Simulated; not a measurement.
Reactions of `c1ccc(Sc2ccccc2)cc1`.

Computed with an electronic-structure code on PBE0-D4/def2-TZVP structures; ΔE is electronic, products minus reactants. CCSD(T)/CBS is the MP2 limit (def2-TZVPP, def2-QZVPP) plus CCSD(T) − MP2 in def2-TZVPP, frozen cores. This one scheme is used for every species, atoms too. DFT in def2-TZVPP. B3LYP here is the variant with VWN-RPA as its local correlation; programs differ in this. No spin–orbit coupling; open shells (•) take unrestricted orbitals. Spin–orbit coupling would lower the free atoms: a little for C, S. One conformer a species, not always the lowest.

| reaction | CCSD(T)/CBS(def2) (eV) |
| --- | --- |
| `c1ccc(Sc2ccccc2)cc1` + `O=CF` → `O=C(F)c1ccccc1` + `Sc1ccccc1` | ? |
| `c1ccc(Sc2ccccc2)cc1` + `N=O` → `O=Nc1ccccc1` + `Sc1ccccc1` | -0.26 |
| `c1ccc(Sc2ccccc2)cc1` → 12 C• + 10 H• + S• | 115.56 |
| `c1ccc(Sc2ccccc2)cc1` + H₂ → `c1ccccc1` + `Sc1ccccc1` | -0.51 |
| `c1ccc(Sc2ccccc2)cc1` + `CF` → `FCc1ccccc1` + `Sc1ccccc1` | -0.05 |

**Question.** Fill in the missing values. (An estimate is asked.)

**Answer.** Computed: `c1ccc(Sc2ccccc2)cc1` + `O=CF` → `O=C(F)c1ccccc1` + `Sc1ccccc1`: -0.36 eV.

Largest T1 diagnostic: 0.016, for `O=CF`.

Wall times of runs on species here: PBE0-D4/def2-TZVP vibrational analysis (8 runs), 0.15 s to 10 min each. They ran on 2 to 4 threads of AMD EPYC 7R13 or Arm Neoverse V1 (where recorded), plus one NVIDIA H100 GPU for 3 of the runs. Some shared hosts and GPUs; development build.
